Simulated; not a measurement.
Reactions of AlB2H7OSi (`BOB[SiH2][AlH2]`).

Isolated molecules relaxed with PBE0-D4/def2-TZVP; ΔE leaves out vibrations. CCSD(T)/CBS is the MP2 limit (def2-TZVPP, def2-QZVPP) plus CCSD(T) − MP2 in def2-TZVPP, frozen cores. This one scheme is used for every species. For Br outer-core shells are correlated without core-valence functions, which leaves a few kJ/mol of doubt a bond. Scalar relativity is left out up to krypton. Each species was taken in one conformer, which may not be the lowest.

**Question.** Order these by ΔE at CCSD(T)/CBS, lowest first. (An estimate is asked.)
A. `BOB[SiH2][AlH2]` + HCl → `[AlH2][SiH2]Cl` + `BOB`
B. `BOB[SiH2][AlH2]` + `[SiH3]C[SiH2]Br` → `[AlH2][SiH2]BC[SiH3]` + `BO[SiH2]Br`
C. `BOB[SiH2][AlH2]` + `C=CCO` → `C=CC[O][AlH2]` + `BOB[SiH3]`
D. `BOB[SiH2][AlH2]` + `OB1CC1` → `[AlH2][O]B1CC1` + `BOB[SiH3]`
E. `BOB[SiH2][AlH2]` + `[OH][AlH2]` → `[AlH2][O][AlH2]` + `BOB[SiH3]`
F. `BOB[SiH2][AlH2]` + H₂ → `BOB` + `[AlH2][SiH3]`
G. `BOB[SiH2][AlH2]` + `C[SiH2]N` → `CB[SiH2][AlH2]` + `BO[SiH2]N`

**Answer.** E (-146.2 kJ/mol), D (-128.7 kJ/mol), C (-120.2 kJ/mol), A (-98.2 kJ/mol), F (-29.1 kJ/mol), G (-6.3 kJ/mol), B (+2.7 kJ/mol).

Largest T1 diagnostic: 0.017, for `BOB[SiH2][AlH2]`.

Wall-clock times of runs on species here (2 to 15 atoms): PBE0-D4/def2-TZVPP single point (19 runs), 0.05 to 5.5 s each; PBE0-D4/def2-TZVP vibrational analysis (15 runs), 0.15 s to 4.4 min each. They ran on 2 to 4 threads of various AMD EPYC, Arm Neoverse and Intel Xeon processors (where recorded). Some hosts were shared, so the times are rough. The program was a development build.
